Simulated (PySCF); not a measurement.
The aim was a calculation of C2H6N, doublet, at a GFN2-xTB geometry with CCSD/6-31G (PySCF).

Input for PySCF:
```python
from pyscf import gto, scf, cc

mol = gto.M(
    atom='''
C     1.188537   -0.424238   -0.004752
C     0.118637    0.590500   -0.003567
N    -1.212300   -0.050011    0.007199
H     1.483450   -0.892957    0.915867
H     1.456114   -0.917577   -0.921124
H     0.156730    1.218604   -0.896965
H     0.167531    1.227693    0.882641
H    -1.304807   -0.639290    0.829147
H    -1.315965   -0.643969   -0.810038
''',
    basis='6-31g',
    charge=0,
    verbose=5,
)

mf = scf.UHF(mol)
mf.kernel()

mycc = cc.CCSD(mf)
mycc.kernel()
print('E(CCSD) = %.10f' % mycc.e_tot)
```

Output, abridged:

```
Traceback (most recent call last):
  File "input.py", line 3, in <module>
  File "site-packages/pyscf/gto/mole.py", line 119, in M
  File "site-packages/pyscf/gto/mole.py", line 2604, in build
  File "site-packages/pyscf/gto/mole.py", line 2392, in nelec
RuntimeError: Electron number 25 and spin 0 are not consistent
Note mol.spin = 2S = Nalpha - Nbeta, not 2S+1
```

**Question.** Diagnose this run.

**Answer.** spin was left out for an open shell. The program stops before any SCF cycle: `RuntimeError: Electron number 25 and spin 0 are not consistent`. Mend: spin=1.
```diff
     charge=0,
+    spin=1,
 )
```
The mended run converges to -133.86927 Eh.
